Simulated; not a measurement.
Reaction (substitution at a C–C bond): `CCC(=O)OC` + `[O]=[V]([OH])([OH])[F]` → `C[O][V](=[O])([OH])[F]` + `COC(C)=O`

Program: an electronic-structure code. Geometries: PBE0-D4/def2-TZVP. ΔE: electronic, gas phase. CCSD(T)/CBS adds triple-zeta CCSD(T) − MP2 to the extrapolated MP2 energy (def2 sets, frozen cores). Functionals use def2-TZVPP. For V outer-core shells are correlated without core-valence functions, which leaves a few kJ/mol of doubt a bond. Scalar relativity is left out up to krypton. One conformer a species, not always the lowest.

| species | PBE-QIDH energy (Eh) |
| --- | --- |
| `CCC(=O)OC` | -307.43100 |
| `[O]=[V]([OH])([OH])[F]` | -1270.36085 |
| `C[O][V](=[O])([OH])[F]` | -1309.62038 |
| `COC(C)=O` | -268.15627 |

Question: Work out ΔE.

Answer: ΔE = (-1309.62038) + (-268.15627) − (-307.43100) − (-1270.36085) = 0.01520 Eh = +39.9 kJ/mol. CCSD(T)/CBS gives +39.8 kJ/mol.

Largest T1 diagnostic among the species: 0.032, so the coupled-cluster value is less sure than usual.

From BLYP to BHLYP (50 % exact exchange), in def2-TZVPP and without D4, ΔE moves by +8.8 kJ/mol. At CCSD(T), def2-SVP lies −11.4 kJ/mol from the extrapolated value and def2-TZVPP −1.2 kJ/mol.

Wall times of runs on species here: PBE0-D4/def2-TZVP vibrational analysis (4 runs), 84 s to 2.2 min each. They ran on 2 to 4 threads of AMD EPYC 7R13 or Arm Neoverse V1 (where recorded), plus one NVIDIA H100 GPU for 2 of the runs. Some shared hosts and GPUs; development build.
